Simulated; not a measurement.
All-electron atom: Th I in [Rn] 6d2 7s2.

Calculated with a radial shooting solver on a logarithmic mesh with Libxc functionals: scalar-relativistic Kohn-Sham, LDA (Slater exchange, VWN5 correlation), spin-polarised, spherical densities, finite nucleus; open shells are filled with parallel spins first (spin-orbit coupling, left out, can overturn this in heavy ions); Fermi nuclear charge, rms radius 5.7848 fm; hard spherical wall at 10 bohr.

Energy parts (eV):
| part | energy |
|---|---|
| total | -718930.65 |
| kinetic | 836805.66 |
| electron-nucleus | -1812428.01 |
| Hartree | 268667.86 |
| exchange-correlation | -11976.16 |

Orbitals (lengths in bohr, moments of r in powers of bohr; <r^-3> diverges for s and p1/2):
\begin{tabular}{lrrrr}
orbital & occ. & eigenvalue (eV) & <r^-3> & <1/r> \\ \hline
1s up & 1 & -109828.0 & - & 117.8 \\
1s down & 1 & -109828.0 & - & 117.8 \\
2s up & 1 & -20369.88 & - & 27.76 \\
2s down & 1 & -20369.85 & - & 27.76 \\
2p up & 3 & -17066.74 & 43250 & 23.48 \\
2p down & 3 & -17066.72 & 43250 & 23.48 \\
3s up & 1 & -5105.262 & - & 10.25 \\
3s down & 1 & -5105.249 & - & 10.25 \\
3p up & 3 & -4182.499 & 10400 & 9.041 \\
3p down & 3 & -4182.484 & 10400 & 9.041 \\
3d up & 5 & -3350.237 & 1179 & 8.412 \\
3d down & 5 & -3350.217 & 1179 & 8.412 \\
4s up & 1 & -1282.490 & - & 4.468 \\
4s down & 1 & -1282.466 & - & 4.468 \\
4p up & 3 & -980.5301 & 2701 & 3.952 \\
4p down & 3 & -980.5058 & 2701 & 3.952 \\
4d up & 5 & -666.2724 & 277.7 & 3.569 \\
4d down & 5 & -666.2442 & 277.7 & 3.569 \\
4f up & 7 & -329.5707 & 61.19 & 3.221 \\
4f down & 7 & -329.5409 & 61.19 & 3.221 \\
5s up & 1 & -282.7963 & - & 1.998 \\
5s down & 1 & -282.7204 & - & 1.998 \\
5p up & 3 & -190.3992 & 622.4 & 1.727 \\
5p down & 3 & -190.3242 & 622.4 & 1.727 \\
5d up & 5 & -90.8219 & 51.20 & 1.421 \\
5d down & 5 & -90.7377 & 51.23 & 1.421 \\
6s up & 1 & -46.0656 & - & 0.8570 \\
6s down & 1 & -45.7073 & - & 0.8608 \\
6p up & 3 & -23.5771 & 103.3 & 0.6872 \\
6p down & 3 & -22.9806 & 105.3 & 0.6923 \\
6d up & 2 & -3.4152 & 3.969 & 0.4148 \\
6d down & 0 & -2.6324 & 3.873 & 0.4083 \\
7s up & 1 & -4.7139 & - & 0.3165 \\
7s down & 1 & -4.0764 & - & 0.3072 \\
7p up & 0 & -1.1489 & 10.89 & 0.2404 \\
7p down & 0 & -0.7847 & 9.602 & 0.2322 \\
7d up & 0 & 2.8381 & 1.389 & 0.2181 \\
7d down & 0 & 3.0548 & 1.480 & 0.2218 \\
\end{tabular}

The highest occupied level is 6d up at -3.415 eV. The pressure on the wall is 0.0566 GPa. The electron density at the nucleus is 5.703e+06 e/bohr^3 (large components only).

Run time: the calculation behind this took 0.29 s of wall time on one thread (processor not recorded).
